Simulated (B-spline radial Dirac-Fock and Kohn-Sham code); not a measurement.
# Pa¹⁸⁺: scattering cross sections and density moments

System: Pa¹⁸⁺, 1s2 2s2 2p6 3s2 3p6 3d10 4s2 4p6 4d10 4f14 5s2 5p6 5d5.

Calculated with a radial B-spline solver, using configuration-average Dirac-Fock orbitals.

```
Sum of ⟨r⟩                          : 24.26 bohr
Sum of ⟨r²⟩                         : 13.48 bohr²
Sum of ⟨1/r⟩                        : 757.60 per bohr
Langevin diamagnetic susceptibility : -10.7 × 10⁻⁶ cm³/mol
Lamb shielding (α²/3)Σ⟨1/r⟩         : 13450 ppm
```

Coherent scattering is the Thomson cross section weighted by f₀², without anomalous dispersion; incoherent scattering is Klein-Nishina weighted by S. The Lamb formula is the non-relativistic shielding expression. Electron correlation is left out.

| hν (keV) | coherent (b) | incoherent (b) | incoherent per electron (b) |
| --- | --- | --- | --- |
| 5 | 2915 | 3.395 | 0.0465 |
| 8.0478 | 2311 | 6.557 | 0.0898 |
| 10 | 1979 | 8.477 | 0.116 |
| 17.4793 | 1163 | 14.40 | 0.197 |
| 20 | 994.7 | 15.91 | 0.218 |
| 100 | 94.94 | 28.52 | 0.391 |
| 200 | 28.44 | 26.67 | 0.365 |
| 1000 | 1.397 | 15.19 | 0.208 |

Incoherent scattering overtakes coherent scattering between 200 and 1000 keV.
